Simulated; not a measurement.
Someone proposes this structure and relaxes it. [InHF]+, start shape: linear.

```xyz
3

In     0.0000     0.0000     0.0896
H      0.0000     0.0000     1.8784
F      0.0000     0.0000    -1.9681
```
Charge +1, spin multiplicity 1.

### Question
Describe the outcome of relaxing it with PBE0-D3(BJ)/def2-TZVP with def2 ECPs, restricted.

### Answer
After 6 energy evaluations the energy has fallen by 13.1 kcal/mol and the intended bonds are there, in a shape that is linear. The end point (C∞v): minimum.

Final geometry:
```xyz
3

In     0.0000     0.0000     0.0697
H      0.0000     0.0000     1.7123
F      0.0000     0.0000    -1.7821
```

Bonds are judged by distance (1.2 times the sum of covalent radii, 1.32 for bridging hydrogen, 1.5 where pieces are held stiffly; atoms across a flat four-ring of two O, N, S or halogen bridges, and doubly bridged s-block atoms, are not joined).
